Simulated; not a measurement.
Reactions of C2H8B2O, SMILES `BCB(C)O`.

Isolated molecules relaxed with PBE0-D4/def2-TZVP; ΔE leaves out vibrations. CCSD(T)/CBS is the MP2 limit (def2-TZVPP, def2-QZVPP) plus CCSD(T) − MP2 in def2-TZVPP, frozen cores. This one scheme is used for every species, atoms too. Functionals use def2-TZVPP. B3LYP here is the variant with VWN-RPA as its local correlation; programs differ in this. Open shells (•) are unrestricted, without spin–orbit coupling. Spin–orbit coupling would lower the free atoms: a little for B, C, O. For Ge outer-core shells are correlated without core-valence functions, so the limit isn't a true one: a few kJ/mol of doubt a bond, and 10 to 20 or more in all where bonds break to atoms. Scalar relativity is left out up to krypton. Each species was taken in one conformer, which may not be the lowest.

```json
{"reaction": "`BCB(C)O` + H₂S → `CB(O)S` + `BC`", "B3LYP-D4 (kJ/mol)": "-54", "PBE0-D4 (kJ/mol)": "-54", "B2PLYP (kJ/mol)": "-56", "CCSD(T)/CBS(def2) (kJ/mol)": "-52"}
{"reaction": "`BCB(C)O` + H–F → `BCB(O)F` + CH₄", "B3LYP-D4 (kJ/mol)": "-152", "PBE0-D4 (kJ/mol)": "-143", "B2PLYP (kJ/mol)": "-154", "CCSD(T)/CBS(def2) (kJ/mol)": "-142"}
{"reaction": "`BCB(C)O` + `[OH][Al]([OH])[F]` → `B[O][Al]([OH])[F]` + `CB(C)O`", "B3LYP-D4 (kJ/mol)": "-128", "PBE0-D4 (kJ/mol)": "-118", "B2PLYP (kJ/mol)": "-129", "CCSD(T)/CBS(def2) (kJ/mol)": "-121"}
{"reaction": "`BCB(C)O` → `BBCOC`", "B3LYP-D4 (kJ/mol)": "348", "PBE0-D4 (kJ/mol)": "354", "B2PLYP (kJ/mol)": "356", "CCSD(T)/CBS(def2) (kJ/mol)": "363"}
{"reaction": "`BCB(C)O` + `OCF` → `BOCF` + `CB(C)O`", "B3LYP-D4 (kJ/mol)": "-122", "PBE0-D4 (kJ/mol)": "-113", "B2PLYP (kJ/mol)": "-124", "CCSD(T)/CBS(def2) (kJ/mol)": "-118"}
{"reaction": "`BCB(C)O` + H₂ → `BCBC` + H₂O", "B3LYP-D4 (kJ/mol)": "126", "PBE0-D4 (kJ/mol)": "123", "B2PLYP (kJ/mol)": "124", "CCSD(T)/CBS(def2) (kJ/mol)": "121"}
{"reaction": "`BCB(C)O` → 2 B• + 2 C• + 8 H• + O•", "B3LYP-D4 (kJ/mol)": "5131", "PBE0-D4 (kJ/mol)": "5142", "B2PLYP (kJ/mol)": "5081", "CCSD(T)/CBS(def2) (kJ/mol)": "5100"}
{"reaction": "`BCB(C)O` + `[OH][GeH3]` → `B[O][GeH3]` + `CB(C)O`", "B3LYP-D4 (kJ/mol)": "-134", "PBE0-D4 (kJ/mol)": "-125", "B2PLYP (kJ/mol)": "-136", "CCSD(T)/CBS(def2) (kJ/mol)": "-129"}
{"reaction": "`BCB(C)O` → `CBBOC`", "B3LYP-D4 (kJ/mol)": "137", "PBE0-D4 (kJ/mol)": "144", "B2PLYP (kJ/mol)": "142", "CCSD(T)/CBS(def2) (kJ/mol)": "147"}
{"reaction": "`BCB(C)O` → `CBCBO`", "B3LYP-D4 (kJ/mol)": "-2", "PBE0-D4 (kJ/mol)": "-2", "B2PLYP (kJ/mol)": "-2", "CCSD(T)/CBS(def2) (kJ/mol)": "-1"}
```

Largest T1 diagnostic: 0.014, for B•.

Wall times of runs on species here (2 to 13 atoms): PBE0-D4/def2-TZVPP single point (20 runs), 0.05 to 4 s each on 2 to 4 threads; B3LYP-D4/def2-TZVPP single point (20 runs), 0.1 to 7.5 s each on 2 to 4 threads; CCSD(T)/def2-QZVPP single point (7 runs), 0.15 to 29 s each on 2 to 4 threads, plus one NVIDIA H100 GPU for one of the runs; PBE0-D4/def2-TZVP relaxation (20 runs), 0.15 s to 1.8 min each on 2 to 4 threads; CCSD(T)/def2-TZVPP single point (20 runs), 0.1 s to 8.6 min each on 2 to 4 threads; PBE0-D4/def2-TZVP vibrational analysis (18 runs), 0.15 s to 3.3 min each on 2 to 4 threads. They ran on various Arm Neoverse and Intel Xeon processors (where recorded). Some hosts and some GPUs were shared, and the program was a development build.
